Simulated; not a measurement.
Consider the redistribution: `C#[C][GeH2][NH2]` + `[F][Al]([Cl])[Br]` → `C#[C][GeH2][Cl]` + `[NH2][Al]([F])[Br]`.

Program: an electronic-structure code. Geometries: PBE0-D4/def2-TZVP. ΔE: electronic, gas phase. CCSD(T)/CBS adds triple-zeta CCSD(T) − MP2 to the extrapolated MP2 energy (def2 sets, frozen cores). Functionals use def2-TZVPP. For Br, Ge outer-core shells are correlated without core-valence functions, which leaves a few kJ/mol of doubt a bond. Scalar relativity is left out up to krypton. Each species was taken in one conformer, which may not be the lowest.

`C#[C][GeH2][NH2]`:

```xyz
9

C     0.327   -1.622    1.793
C     0.240   -0.636    1.103
Ge    0.091    0.903   -0.026
N    -0.434    0.493   -1.735
H     0.404   -2.491    2.406
H     1.472    1.562   -0.108
H    -0.969    1.829    0.579
H     0.218   -0.104   -2.226
H    -1.350    0.067   -1.785
```

`[F][Al]([Cl])[Br]`:

Cartesian coordinates in Å:
```
F -0.514 -0.346 -1.633
Al -0.062 -0.018 -0.098
Cl -1.517 0.436 1.298
Br 2.093 -0.072 0.433
```

`C#[C][GeH2][Cl]`:

Cartesian coordinates in Å:
```
C 1.928 0.487 -0.445
C 0.787 0.170 -0.226
Ge -1.005 -0.341 0.097
Cl -1.641 0.598 1.924
H 2.938 0.770 -0.634
H -1.913 0.171 -1.021
H -1.095 -1.854 0.305
```

`[NH2][Al]([F])[Br]`:

Z-matrix (Å, degrees):
```
N
Al 1 1.746
H 1 1.007 2 124.6
H 1 1.006 2 124.3 3 180.0
F 2 1.642 1 119.7 3 0.0
Br 2 2.237 1 121.2 3 180.0
```

```tsv
level	ΔE (eV)
r2SCAN-D4	-0.09
B97M-V	-0.09
CAM-B3LYP-D4	-0.12
r2SCAN	-0.09
PBE0	-0.09
LC-ωPBE	-0.09
CCSD/def2-SVP	-0.02
HF/def2-TZVPP	-0.10
```

Task: What does CCSD(T)/CBS give? (Best estimate.)

Result: The calculation gave: -0.05 eV. The listed levels differ from it by -0.04, -0.04, -0.07, -0.04, -0.04, -0.04, 0.03, -0.05 eV.

Largest T1 diagnostic among the species: 0.012.

At CCSD(T), def2-SVP lies +0.05 eV from the extrapolated value and def2-TZVPP −0.01 eV. Leaving LDA and LC-ωPBE aside and taking each functional with its dispersion term where it has one, the values, not all of them listed here, spread over 0.05 eV, from BLYP-D4 to PBE-QIDH. In def2-TZVPP, CCSD(T) changes the Hartree–Fock value by +0.04 eV (the triples alone add +0.01 eV) and MP2 changes it by +0.04 eV.

CCSD(T)/CBS has its own doubt, a few kJ/mol and more with outer-core shells, so smaller differences from it don't rank the levels.

Wall-clock times of runs on species here (4 to 9 atoms): BLYP-D4/def2-TZVPP single point (4 runs), 0.9 to 2.2 s each; LC-wPBE/def2-TZVPP single point, 2.7 s; CAM-B3LYP-D4/def2-TZVPP single point (4 runs), 1.6 to 3.5 s each; r2SCAN-D4/def2-TZVPP single point (4 runs), 1.9 to 5.5 s each; PBE0-D4/def2-TZVP relaxation (4 runs), 9 to 27 s each; PBE0-D4/def2-TZVP vibrational analysis (4 runs), 45 s to 2.3 min each. They ran on 2 threads of Arm Neoverse V2 (where recorded). Some hosts were shared with other jobs. The program was a development build.
